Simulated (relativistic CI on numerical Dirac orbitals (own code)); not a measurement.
# What each ingredient does to the levels of Es47+

Base calculation: Dirac-Coulomb-Breit CI, orbitals from a KLI potential per configuration, a model potential for QED, unscaled Slater integrals.

CI space (outside the closed core [Ar] 3d10 4p6 4d10): 4s²4f⁶, 4s²4f⁵5s, 4s²4f⁵5p, 4s4f⁷, 4s²4f⁵6s. Levels of other configurations are missing.

Variants: (1) Breit term removed. Shifts of the energy above 4s²4f⁶ ³P0, in cm⁻¹, for the lowest level and the first level of each name with at least 55 % of one term (blank where a level changes its place among those of its configuration and J or its character, or is not in the variant):

```
      Level    Base    Δ(1)
 4s²4f⁶ ³P0       0       0
 4s²4f⁶ ⁷F0  286588  +10739
 4s²4f⁶ ⁵D0  446581  +14880
4s²4f⁶ ³O11  531941  +34412
```

At this charge energies of transitions that change n are usually good to better than 1 %, and those within a shell (Δn = 0) to a few per cent.

Ionisation energy from the two ground configurations alone: base 2467.06 eV; Breit term removed 2468.33 eV. The NIST ASD value (theoretical) is 2410 eV. The gap of more than 2 % comes from missing correlation, or from a tabulated value that is itself an estimate.

LS names give the leading component of a level, which can be under half, so a name can repeat, a term be missing and a line seem to break the LS rules.

Timing: of two timed runs behind this, the shorter took 0.9 s of wall time and the longer 1.1 s, on one thread (processor not recorded).
